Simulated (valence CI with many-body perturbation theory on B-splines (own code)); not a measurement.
**E1 transitions of Hs CII**

Level of theory: relativistic CI+MBPT: five valence electrons over a frozen Dirac-Fock core [He], radial functions for each j: 11 s, 11 p, 10 d, 8 f, 5 g, 2 h, with the one-electron correlation potential Σ1, the two-electron term Σ2, the three-electron term Σ3, Breit, model QED; selected CI, second order for the rest, scaled by the run's own slope (own B-spline code, finite nucleus).

The last digits are not significant, and no measured levels were compared; by estimate large intervals hold to a few tenths of a per cent, small ones and those within an open d or f shell to about a per cent. Among the levels kept, up to 5000 cm⁻¹ of a level comes from second order outside the variational space, and about a tenth of that is noise between levels of different J, which matters for small intervals.

Lines 151 to 200 of 600 in falling wavelength, among levels below 276900 × 10³ cm⁻¹, chosen from the strongest by gf and those to the six lowest levels. Wavelengths and rates use the calculated energies. Electric multipoles are in the length gauge with retardation, E1 and E2 with the static RPA response of the core. Weak lines are less certain than strong ones. Lines between different terms over intervals too small for the method are left out, as are lines whose strength nearly cancels. The highest levels of a list are the least certain.

Levels are named by their leading jj configuration (3d3/2^4 stands for four electrons in 3d with j = 3/2), which in mixed levels can hold well under half, so a name can repeat and another be missing. Letters in brackets count levels of one name in rising energy.

```tsv
λ vac (Å)	Upper	Lower	A (s⁻¹)	log gf	Branch %
16.27	(2s 2p1/2^2 2p3/2 3p3/2) J=3/2 [b]	(2s^2 2p1/2 2p3/2 3p3/2) J=1/2 [a]	2.44e+11	-1.41	0.0
16.14	(2s 2p1/2^2 2p3/2 3d5/2) J=1/2	(2s 2p1/2^2 2p3/2 3p3/2) J=3/2 [a]	3.46e+11	-1.57	0.0
15.98	(2s^2 2p1/2 2p3/2 3d5/2) J=3/2 [b]	(2s^2 2p1/2 2p3/2 3p3/2) J=3/2 [a]	7.48e+11	-0.94	0.0
15.72	(2s^2 2p1/2 2p3/2 3d5/2) J=1/2	(2s^2 2p1/2 2p3/2 3p3/2) J=3/2 [a]	2.96e+11	-1.66	0.0
15.67	(2s^2 2p1/2 2p3/2 3d5/2) J=1/2	(2s^2 2p1/2 2p3/2 3p3/2) J=1/2 [a]	3.80e+11	-1.55	0.0
15.43	(2s 2p1/2^2 2p3/2^2) J=3/2	(2s^2 2p1/2 2p3/2^2) J=5/2	1.75e+11	-1.60	0.0
15.22	(2s 2p1/2^2 2p3/2^2) J=1/2	(2s^2 2p1/2 2p3/2^2) J=3/2	1.30e+07	-6.04	0.0
15.17	(2s 2p1/2^2 2p3/2^2) J=3/2	(2s^2 2p1/2 2p3/2^2) J=3/2	4.73e+10	-2.19	0.0
14.88	(2p1/2^2 2p3/2^3) J=3/2	(2s 2p1/2 2p3/2^3) J=5/2	2.90e+11	-1.41	0.0
14.72	(2s 2p1/2^2 2p3/2 3d5/2) J=3/2 [b]	(2s 2p1/2^2 2p3/2 3p3/2) J=1/2 [a]	9.98e+10	-1.89	0.0
14.62	(2s 2p1/2^2 2p3/2 3d5/2) J=5/2 [b]	(2s 2p1/2^2 2p3/2 3p3/2) J=5/2 [a]	3.69e+10	-2.15	0.0
14.24	(2p1/2^2 2p3/2^3) J=3/2	(2s 2p1/2 2p3/2^3) J=3/2 [a]	6.46e+10	-2.10	0.0
14.01	(2s 2p1/2^2 2p3/2 3d5/2) J=3/2 [b]	(2s 2p1/2^2 2p3/2 3p3/2) J=3/2 [a]	5.88e+10	-2.16	0.0
11.13	(2s^2 2p1/2^2 4p3/2) J=3/2	(2s^2 2p1/2 2p3/2 3s) J=1/2	1.92e+11	-1.85	0.1
10.66	(2s^2 2p1/2^2 4d3/2) J=3/2	(2s^2 2p1/2^2 4p1/2) J=1/2	1.96e+13	0.13	2.2
10.47	(2s^2 2p1/2^2 4p3/2) J=3/2	(2s^2 2p1/2^2 4s) J=1/2	2.29e+13	0.18	11.4
8.266	(2s^2 2p1/2^2 6p1/2) J=1/2	(2s^2 2p1/2^2 5d3/2) J=3/2	3.68e+13	-0.12	10.2
8.245	(2s^2 2p1/2^2 6s) J=1/2	(2s^2 2p1/2^2 5p3/2) J=3/2	5.74e+13	0.07	12.9
7.338	(2s^2 2p1/2^2 6p3/2) J=3/2	(2s^2 2p1/2^2 5d5/2) J=5/2	1.60e+13	-0.29	12.8
7.328	(2s^2 2p1/2^2 6d3/2) J=3/2	(2s^2 2p1/2^2 5f5/2) J=5/2	7.51e+12	-0.62	1.9
7.255	(2s^2 2p1/2^2 6d5/2) J=5/2	(2s^2 2p1/2^2 5f7/2) J=7/2	5.53e+12	-0.58	0.6
7.231	(2s^2 2p1/2^2 6f5/2) J=5/2	(2s^2 2p1/2^2 5g7/2) J=7/2	1.69e+12	-1.10	0.3
7.230	(2s^2 2p1/2^2 6f7/2) J=7/2	(2s^2 2p1/2^2 5g9/2) J=9/2	1.46e+12	-1.04	0.3
7.149	(2s^2 2p1/2^2 6h9/2) J=9/2	(2s^2 2p1/2^2 5g9/2) J=9/2	3.89e+12	-0.53	2.1
7.099	(2s^2 2p1/2^2 6h11/2) J=11/2	(2s^2 2p1/2^2 5g9/2) J=9/2	1.78e+14	1.21	98.0
7.092	(2s^2 2p1/2^2 6g7/2) J=7/2	(2s^2 2p1/2^2 5f7/2) J=7/2	4.29e+12	-0.59	1.5
7.026	(2s^2 2p1/2^2 6d5/2) J=5/2	(2s^2 2p1/2^2 5f5/2) J=5/2	2.23e+11	-2.00	0.0
7.018	(2s^2 2p1/2^2 6h9/2) J=9/2	(2s^2 2p1/2^2 5g7/2) J=7/2	1.77e+14	1.12	95.8
7.017	(2s^2 2p1/2^2 6g9/2) J=9/2	(2s^2 2p1/2^2 5f7/2) J=7/2	1.20e+14	0.95	43.0
6.957	(2s^2 2p1/2^2 6f5/2) J=5/2	(2s^2 2p1/2^2 5d5/2) J=5/2	5.40e+12	-0.63	1.1
6.873	(2s^2 2p1/2^2 6g7/2) J=7/2	(2s^2 2p1/2^2 5f5/2) J=5/2	1.17e+14	0.82	40.8
6.832	(2s^2 2p1/2^2 6f7/2) J=7/2	(2s^2 2p1/2^2 5d5/2) J=5/2	7.70e+13	0.63	15.6
6.829	(2s^2 2p1/2^2 6p3/2) J=3/2	(2s^2 2p1/2^2 5d3/2) J=3/2	1.25e+12	-1.46	1.0
6.690	(2s^2 2p1/2^2 6d3/2) J=3/2	(2s^2 2p1/2^2 5p3/2) J=3/2	8.79e+12	-0.63	2.2
6.498	(2s^2 2p1/2^2 6f5/2) J=5/2	(2s^2 2p1/2^2 5d3/2) J=3/2	7.01e+13	0.43	13.8
6.438	(2s^2 2p1/2^2 6d5/2) J=5/2	(2s^2 2p1/2^2 5p3/2) J=3/2	4.24e+13	0.20	4.3
6.023	(2s^2 2p1/2^2 6s) J=1/2	(2s^2 2p1/2^2 5p1/2) J=1/2	1.43e+13	-0.81	3.2
5.863	(2s^2 2p1/2^2 6p1/2) J=1/2	(2s^2 2p1/2^2 5s) J=1/2	3.51e+13	-0.44	9.7
5.582	(2s^2 2p1/2^2 6g9/2) J=9/2	(2s 2p1/2^2 2p3/2 3d5/2) J=7/2 [b]	1.71e+11	-2.10	0.1
5.380	(2s^2 2p1/2 2p3/2 3d3/2) J=5/2 [b]	(2s 2p1/2^2 2p3/2 3s) J=3/2 [b]	3.06e+11	-2.10	0.0
5.149	(2s^2 2p1/2^2 6d3/2) J=3/2	(2s^2 2p1/2^2 5p1/2) J=1/2	1.36e+13	-0.67	3.4
5.102	(2s^2 2p1/2^2 6p3/2) J=3/2	(2s^2 2p1/2^2 5s) J=1/2	4.17e+12	-1.19	3.3
4.609	(2s 2p1/2^2 2p3/2 3p3/2) J=3/2 [a]	(2s 2p1/2^2 2p3/2 3s) J=3/2 [b]	1.12e+12	-1.85	0.1
4.569	(2s 2p1/2^2 2p3/2 3p3/2) J=3/2 [a]	(2s 2p1/2^2 2p3/2 3s) J=1/2	1.02e+12	-1.90	0.1
4.559	(2s 2p1/2^2 2p3/2 3p3/2) J=5/2 [a]	(2s 2p1/2^2 2p3/2 3s) J=3/2 [b]	5.03e+12	-1.03	0.6
4.538	(2s 2p1/2^2 2p3/2 3p3/2) J=1/2 [a]	(2s 2p1/2^2 2p3/2 3s) J=3/2 [b]	9.50e+12	-1.23	0.6
4.532	(2s^2 2p1/2 2p3/2 3d3/2) J=3/2 [a]	(2s^2 2p1/2 2p3/2 3p1/2) J=3/2 [b]	5.49e+12	-1.17	0.2
4.506	(2s^2 2p1/2 2p3/2 3d3/2) J=1/2 [a]	(2s^2 2p1/2 2p3/2 3p1/2) J=3/2 [b]	2.71e+12	-1.78	0.1
4.499	(2s 2p1/2^2 2p3/2 3p3/2) J=1/2 [a]	(2s 2p1/2^2 2p3/2 3s) J=1/2	7.30e+12	-1.35	0.5
4.484	(2s^2 2p1/2 2p3/2 3d3/2) J=5/2 [b]	(2s^2 2p1/2 2p3/2 3p1/2) J=3/2 [b]	3.83e+13	-0.16	0.4
```

The run behind this took 81 s (wall time) on one thread of Arm Neoverse V1. The host was shared, so the time is rough.
